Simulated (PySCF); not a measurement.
IK, triplet, at the geometry of the source list (a higher spin typed on purpose: for a closed-shell molecule this is an excited state) (core potentials on I).

PySCF was given this input:
```python
from pyscf import gto, scf, dft, solvent

mol = gto.M(
    atom='''
K    -1.037500   -0.777500   -0.902300
I     1.037500    0.777500    0.902300
''',
    basis='def2-svp',
    ecp={'I': 'def2-svp'},
    charge=0,
    spin=2,
    verbose=4,
)

mf = dft.UKS(mol)
mf.xc = 'b3lyp'
mf = mf.PCM()
mf.with_solvent.method = 'IEF-PCM'
mf.with_solvent.eps = 35.688
mf.kernel()
```

What does this run give for the nuclear repulsion energy, number of basis functions, HOMO energy?


```json
{
 "nuclear_repulsion_energy": "79.5654 Eh",
 "number_of_basis_functions": "50",
 "HOMO energy": "-2.56 eV"
}
```

These values belong to the state on which the SCF converged, which isn't shown to be the lowest.

Roughly what does it cost on one core?

very roughly 17 core-seconds.
